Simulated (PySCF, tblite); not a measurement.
Isomers of C6H10NSi (doublet state). Computed with GFN2-xTB (tblite): harmonic, unscaled wavenumbers at the GFN2-xTB geometry, gas phase. This tight-binding method is rough: wavenumbers can miss measured ones by several per cent, in bad cases by 10 to 20. Modes of hydrogen on silicon can be 10 to 20 % off. One conformer each. Open shells enter through the occupations alone, without spin polarisation, and single modes of such species can be off by tens of per cent.

Electronic energies: B3LYP/pcH-1 single points on the GFN2-xTB geometries (PySCF, gas phase).

| SMILES | electronic energy, lowest = 0 (kJ/mol) |
| --- | --- |
| Cn1ccc(C[SiH2])c1 | 21.0 |
| C=N[SiH]C#CCCC | 116.6 |
| Cn1ccc([CH][SiH3])c1 | 0.0 |
| C#C[C@@H]1N[SiH]C[C@@H]1C | 98.1 |
| C#C/C=C(\C)[SiH2]N[CH2] | 154.1 |

**Question.** How do GFN2-xTB zero-point energies change the relative energies?

**Answer.** 
```json
{"SMILES": "Cn1ccc([CH][SiH3])c1", "ZPE (kJ/mol)": "357.0", "of it from modes above 1550 cm⁻¹": "168.1", "electronic (kJ/mol)": "0.0", "with ZPE, lowest = 0 (kJ/mol)": "0.0", "lowest mode (cm⁻¹)": "6", "rings": "1"}
{"SMILES": "Cn1ccc(C[SiH2])c1", "ZPE (kJ/mol)": "368.3", "of it from modes above 1550 cm⁻¹": "182.7", "electronic (kJ/mol)": "21.0", "with ZPE, lowest = 0 (kJ/mol)": "32.3", "lowest mode (cm⁻¹)": "37", "rings": "1"}
{"SMILES": "C#C[C@@H]1N[SiH]C[C@@H]1C", "ZPE (kJ/mol)": "374.4", "of it from modes above 1550 cm⁻¹": "192.2", "electronic (kJ/mol)": "98.1", "with ZPE, lowest = 0 (kJ/mol)": "115.5", "lowest mode (cm⁻¹)": "75", "rings": "1"}
{"SMILES": "C=N[SiH]C#CCCC", "ZPE (kJ/mol)": "366.3", "of it from modes above 1550 cm⁻¹": "189.3", "electronic (kJ/mol)": "116.6", "with ZPE, lowest = 0 (kJ/mol)": "125.9", "lowest mode (cm⁻¹)": "11", "rings": "0"}
{"SMILES": "C#C/C=C(\\C)[SiH2]N[CH2]", "ZPE (kJ/mol)": "349.2", "of it from modes above 1550 cm⁻¹": "199.8", "electronic (kJ/mol)": "154.1", "with ZPE, lowest = 0 (kJ/mol)": "146.4", "lowest mode (cm⁻¹)": "41", "rings": "0"}
```

The zero-point energies span 25.2 kJ/mol, from `C#C/C=C(\C)[SiH2]N[CH2]` to `C#C[C@@H]1N[SiH]C[C@@H]1C`. The order is unchanged.

**Question.** And how do the electronic energies of GFN2-xTB itself compare?

**Answer.** `Cn1ccc([CH][SiH3])c1` 0.0; `Cn1ccc(C[SiH2])c1` 24.6; `C#C[C@@H]1N[SiH]C[C@@H]1C` 142.8; `C=N[SiH]C#CCCC` 166.9; `C#C/C=C(\C)[SiH2]N[CH2]` 255.8 kJ/mol, lowest = 0. Against the energies above, taken from the same isomer `Cn1ccc([CH][SiH3])c1`, the largest difference is 101.7 kJ/mol.

**Question.** What do entropy and thermal enthalpy add at 298.15 K and 1 bar (rigid rotor, harmonic oscillator, one conformer each)?

**Answer.** 
| SMILES | point group | symmetry number | S (J/(mol K)) | H − H(0) (kJ/mol) | ZPE + H − H(0) − TS (kJ/mol) |
| --- | --- | --- | --- | --- | --- |
| Cn1ccc(C[SiH2])c1 | C1 | 1 | 416.4 | 27.82 | 272.0 |
| C#C[C@@H]1N[SiH]C[C@@H]1C | C1 | 1 | 394.4 | 27.07 | 283.9 |
| C#C/C=C(\C)[SiH2]N[CH2] | C1 | 1 | 449.4 | 33.71 | 249.0 |

S holds R ln(2S + 1) for the spin.

Not tabulated: `Cn1ccc([CH][SiH3])c1` (lowest mode only 6 cm⁻¹); `C=N[SiH]C#CCCC` (lowest mode only 11 cm⁻¹).

Wall times with 18 atoms in the input: PySCF (5 runs), 1.7 to 3.8 min each. They ran on one thread of various Arm Neoverse and Intel Xeon processors. Each time covers all that its run computed. The hosts were shared with other jobs.
